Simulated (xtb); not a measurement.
C2H6N (SMILES [CH2]CN), doublet, at a GFN2-xTB geometry; GFN2-xTB with ALPB(water) run with xtb 6.7.1.

This input is right and runs as meant.

The xtb input:
```
$ xtb mol.xyz --gfn 2 --chrg 0 --uhf 1 --alpb water --json

# file mol.xyz
9

C      1.23751548     0.19939039    -0.32137329
C      0.07136146    -0.37561144     0.36478766
N     -1.18022466     0.14452210    -0.15164343
H      2.22429519    -0.11624055    -0.04925947
H      1.10520449     0.90202772    -1.11776832
H      0.18451177    -0.22258751     1.46245244
H      0.04976662    -1.47072103     0.22913017
H     -1.18951019     1.15734169    -0.10872921
H     -1.96595694    -0.20414861     0.38519221
```

It converges to -10.15598 Eh.

Edit:
```diff
-$ xtb mol.xyz --gfn 2 --chrg 0 --uhf 1 --alpb water --json
+$ xtb mol.xyz --gfn 3 --chrg 0 --uhf 1 --alpb water --json
```

Question: What does the program do after this edit?

Answer: --gfn 3 names no method. The program accepts it and gives the same energy as the correct input, -10.15598 Eh, so here the slip does no harm.

Edit:
```diff
 # file mol.xyz
-9
+10
+H     1.10520449    0.90202772   -1.11776832
```

Question: Predict the outcome of the edited job.

Answer: The line of atom 5 was pasted twice. The program stops before any SCF cycle: `-1- Found *very* short distance of  0.000E+00 for H5-H6`.

Edit:
```diff
-$ xtb mol.xyz --gfn 2 --chrg 0 --uhf 1 --alpb water --json
+$ xtb mol.xyz --gfn 2 --chrg 0 --uhf 1 --alpb water --charge=0 --json
```

Question: What does the program do after this edit?

Answer: An option is misspelt. The program ignores the option; the run is otherwise unchanged.

Edit:
```diff
-$ xtb mol.xyz --gfn 2 --chrg 0 --uhf 1 --alpb water --json
+$ xtb mol.xyz --gfn 2 --chrg 0 --uhf 1 --alpb water --iterations 3 --json
```

Question: What happens when this is run?

Answer: --iterations 3 is too few SCF cycles. The run doesn't converge: `-1- scf: Self consistent charge iterator did not converge`.
